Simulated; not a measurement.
Ionisation ladder of samarium, from Sm to Sm21+. Each ion is in the ground configuration listed by NIST, and IE = E(next ion) - E(this ion). Calculated with a radial shooting solver on a logarithmic mesh with Libxc functionals: scalar-relativistic Kohn-Sham, PBE, spin-polarised, spherical densities, finite nucleus; open shells are filled with parallel spins first (spin-orbit coupling, left out, can overturn this in heavy ions); Fermi nuclear charge, rms radius 5.0819 fm.

species          configuration  E (hartree)  IE, Delta-SCF (eV)  <r> HOMO (bohr)  IE, NIST (eV)       kind  error (eV)
Sm                [Xe] 4f6 6s2  -10426.7492               5.561             4.42          5.644       exp.      -0.083
Sm+               [Xe] 4f6 6s1  -10426.5448              11.374             3.86          11.08  semi-emp.      +0.296
Sm2+                  [Xe] 4f6  -10426.1268              25.230            0.975           23.6  semi-emp.      +1.680
Sm3+                  [Xe] 4f5  -10425.1997              43.398            0.895           41.6  semi-emp.      +1.758
Sm4+                  [Xe] 4f4  -10423.6048              63.860            0.840           62.7  semi-emp.      +1.160
Sm5+                  [Xe] 4f3  -10421.2580              91.481            0.797             87     theory      +4.481
Sm6+     [Kr] 4d10 4f4 5s2 5p4  -10417.8961              98.350            0.816            103     theory      -4.650
Sm7+     [Kr] 4d10 4f4 5s2 5p3  -10414.2818              118.49            0.804            118     theory        +0.5
Sm8+     [Kr] 4d10 4f4 5s2 5p2  -10409.9273              133.83            0.791            141     theory        -7.2
Sm9+     [Kr] 4d10 4f4 5s2 5p1  -10405.0092              149.35            0.777            158     theory        -8.7
Sm10+        [Kr] 4d10 4f4 5s2  -10399.5208              172.27            0.764            179     theory        -6.7
Sm11+        [Kr] 4d10 4f3 5s2  -10393.1898              200.00            0.735            208     theory        -8.0
Sm12+        [Kr] 4d10 4f2 5s2  -10385.8398              229.16            0.710            237     theory        -7.8
Sm13+        [Kr] 4d10 4f1 5s2  -10377.4183              256.34            0.688            257     theory        -0.7
Sm14+        [Kr] 4d10 4f1 5s1  -10367.9979              277.55            0.681            276     theory        +1.6
Sm15+            [Kr] 4d10 4f1  -10357.7980              307.03            0.672          306.5  semi-emp.        +0.5
Sm16+                [Kr] 4d10  -10346.5150              476.25            0.621            474     theory        +2.2
Sm17+                 [Kr] 4d9  -10329.0132              510.96            0.614            506     theory        +5.0
Sm18+                 [Kr] 4d8  -10310.2358              546.21            0.606            543     theory        +3.2
Sm19+                 [Kr] 4d7  -10290.1628              581.95            0.599            581     theory        +1.0
Sm20+                 [Kr] 4d6  -10268.7765              618.11            0.592            617     theory        +1.1
Sm21+                 [Kr] 4d5  -10246.0613              664.89            0.584            658     theory        +6.9

Reference values: NIST Atomic Spectra Database (exp. = measured, semi-emp. = semi-empirical, theory = theoretical value adopted there). Errors are taken from the NIST values before rounding. The ionisation energy per charge of the ion left behind rises most, in proportion, at Sm2+ ([Xe] 4f6), from 5.687 to 8.410 eV. Against the entries that are not theoretical the mean signed error is +2.4 % and the largest +7.1 %. Open shells are spherical and high-spin; term and fine-structure splittings are not resolved. Spin-orbit splitting is averaged out at the scalar-relativistic level.

Timing: 23 timed runs behind this took 0.16 to 2.9 s of wall time each (median 0.21 s), on one thread (processor not recorded).
